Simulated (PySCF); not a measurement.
Molecule: `InChI=1S/CH6FNSi/c1-3-4-2/h3H,4H2,1H3`.

Bonds (- single, = double, # triple, : aromatic): C1-N2 1.441 Å, N2-Si3 1.712 Å, Si3-F4 1.625 Å. C1 carries H5, H6, H7; N2 carries H8; Si3 carries H9, H10.

Geometry PBE0-D3(BJ)/def2-SVP throughout; GIAO in PySCF, gas phase, one conformer, non-relativistic; equivalent atoms averaged; basis pcSseg-2.

(1) How do the absolute shieldings σ depend on the functional? (ppm; last column core-seconds on shared hosts with different chips, so compare them loosely; the GGAs took longer than the global hybrids here, which isn't the general rule, and the cause wasn't traced)

(2) Which nucleus moves most, in ppm?

## Answers

(1) 
```csv
functional,kind,C1,N2,Si3,F4,H9/H10,H5/H6/H7,H8,core-s
HF,Hartree–Fock,166.3,264.9,414.7,395.0,27.02,29.26,31.53,21
LDA,LDA,155.2,249.3,312.9,363.0,24.86,28.12,30.94,35
PBE,GGA,152.4,245.5,342.2,364.6,25.54,28.52,31.35,46
BLYP,GGA,147.5,240.0,337.6,363.9,25.86,28.65,31.54,45
BP86,GGA,151.8,245.3,342.4,365.4,25.62,28.58,31.39,43
OPBE,GGA,156.5,250.4,371.0,369.9,25.71,28.61,31.31,48
KT2,GGA,155.0,247.0,367.5,365.7,25.60,28.49,31.36,50
KT3,GGA,153.2,245.2,380.6,368.8,26.03,28.68,31.48,48
B97-D,GGA,151.0,245.1,363.5,370.3,26.00,28.72,31.52,45
B3LYP,global hybrid,152.3,246.7,351.4,372.0,26.11,28.76,31.47,37
PBE0,global hybrid,157.6,253.0,360.4,374.6,25.92,28.69,31.31,37
mPW1PW91,global hybrid,156.7,252.3,360.3,374.9,26.02,28.75,31.35,37
WP04,global hybrid,142.6,238.7,365.4,379.1,27.03,29.16,31.48,15
B97-2,global hybrid,156.3,251.6,370.7,376.5,26.15,28.80,31.42,22
BHandHLYP,global hybrid,158.2,254.5,373.3,381.7,26.47,28.92,31.42,18
CAM-B3LYP,range-separated hybrid,156.8,251.9,351.2,375.3,26.12,28.75,31.38,31
wB97X-D,range-separated hybrid,157.8,253.8,361.4,377.2,26.15,28.84,31.38,27
LC-wPBE,range-separated hybrid,162.8,259.6,358.4,380.7,26.18,28.88,31.35,33
```

(2) Si3 (silicon bonded to F, N, 2 H): from 312.9 ppm with LDA to 414.7 ppm with HF. The smallest spread is 0.59 ppm, at H8. Proton shifts span only some 12 ppm, so a few tenths of a ppm matter as much there as several ppm in carbon.
